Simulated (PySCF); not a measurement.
**Th⁸⁴⁺ (thorium, charge +84) across methods**

[He] 2s2 2p2, high-spin 3P determinant. Computed with PySCF 2.14 in an even-tempered Gaussian basis (18 s from 71 bohr⁻², ratio 2.2; 13 p from 93 bohr⁻², ratio 2.2; 5 d from 340 bohr⁻², ratio 2.4; 5 f from 510 bohr⁻², ratio 2.4; 4 g from 760 bohr⁻², ratio 2.4), with scalar relativity by spin-free X2C-1e.

```csv
method,E (hartree),mean ε 2s β (eV),mean ε 2s α (eV),mean ε 2p α (eV),Σ⟨r²⟩ (bohr²),⟨S²⟩
MN15,-13439.88,-29751.6,-29744.6,-26727.7,0.01475,2.000
PBE,-13423.60,-29670.3,-29756.5,-26728.0,0.01477,2.000
r2SCAN,-13422.77,-29680.6,-29785.3,-26754.0,0.01476,2.000
LDA,-13409.89,-29646.5,-29734.4,-26714.9,0.01478,2.000
BLYP,-13424.63,-29672.4,-29758.9,-26730.7,0.01476,2.000
PBE0,-13422.96,-29710.6,-29817.0,-26782.5,0.01477,2.000
UHF,-13420.87610,-29829.8,-29997.1,-26944.9,0.01476,2.000
```

Spin-orbit coupling is strong in this species (close to jj coupling), so the high-spin LS determinant is a model state, not a physical level.
